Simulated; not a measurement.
`B[SiH](C)C#C` + H₂S → `B[SiH](C)S` + acetylene  (ligand exchange at the Si–C bond)

Program: an electronic-structure code. Geometries: PBE0-D4/def2-TZVP. ΔE: electronic, gas phase. CCSD(T)/CBS is the MP2 limit (def2-TZVPP, def2-QZVPP) plus CCSD(T) − MP2 in def2-TZVPP, frozen cores. This one scheme is used for every species. DFT in def2-TZVPP. B3LYP here is the variant with VWN-RPA as its local correlation; programs differ in this. One conformer a species, not always the lowest.

```
          level  ΔE (kJ/mol)  difference from CCSD(T)/CBS
      r2SCAN-D4        -21.2                          0.4
       B3LYP-D4        -19.7                          1.9
        ωB97X-V        -21.8                         -0.2
         B2PLYP        -18.4                          3.2
         r2SCAN        -21.2                          0.4
           PBE0        -22.6                         -1.0
  HF/def2-TZVPP        -17.6                          4.0
CCSD/def2-TZVPP        -17.9                          3.7
   HF/CBS(def2)        -17.1                          4.5
 CCSD/CBS(def2)        -21.4                          0.2
    CCSD(T)/CBS        -21.6                            0
```

Largest T1 diagnostic among the species: 0.013.

CCSD(T)/CBS has its own doubt, a few kJ/mol and more with outer-core shells, so smaller differences from it don't rank the levels.

Wall-clock times of runs on species here (3 to 12 atoms): PBE0-D4/def2-TZVPP single point (4 runs), 0.25 to 8.5 s each; CCSD(T)/def2-TZVPP single point (4 runs), 0.3 s to 13 min each. They ran on 2 to 4 threads of Arm Neoverse N1 or Arm Neoverse V1 (where recorded). Some hosts were shared, and the program was a development build.
